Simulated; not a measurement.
Th55+, configuration [Ar] 3d10 4s2 4p5.

Method: scalar-relativistic Kohn-Sham, SCAN, spin-unpolarised, spherical densities, finite nucleus; meta-GGA in the generalised Kohn-Sham scheme; Fermi nuclear charge, rms radius 5.7848 fm; computed with a radial shooting solver on a logarithmic mesh with Libxc functionals.

Energy parts (Ry):
total: -48167.9307
kinetic: 56825.0988
electron-nucleus: -112977.7533
Hartree: 8648.0750
exchange-correlation: -663.3512

Orbitals (lengths in bohr, moments of r in powers of bohr; r(90%) holds 90 % of the orbital's charge):
\begin{tabular}{lrrrr}
orbital & occ. & eigenvalue (Ry) & r(90%) & <r^2> \\ \hline
1s & 2 & -8313.004 & 0.0261 & 0.0002786 \\
2s & 2 & -1726.804 & 0.0923 & 0.004160 \\
2p & 6 & -1482.352 & 0.0895 & 0.003676 \\
3s & 2 & -592.4752 & 0.220 & 0.02590 \\
3p & 6 & -523.2405 & 0.229 & 0.02726 \\
3d & 10 & -463.1965 & 0.214 & 0.02240 \\
4s & 2 & -282.7204 & 0.425 & 0.1016 \\
4p & 5 & -256.8984 & 0.446 & 0.1107 \\
\end{tabular}

The highest occupied level is 4p at -3495.3 eV. Summed over all electrons, <r^2> = 1.227 bohr^2, which gives a Langevin (diamagnetic) susceptibility term of -0.972 x 10^-6 cm^3/mol. The density falls to 0.001 e/bohr^3 at r = 0.81 bohr.

Empty levels of this run are not shown, since the potential may be unsettled where no density lies.

Timing: the calculation behind this took 0.08 s on one thread (processor not recorded).
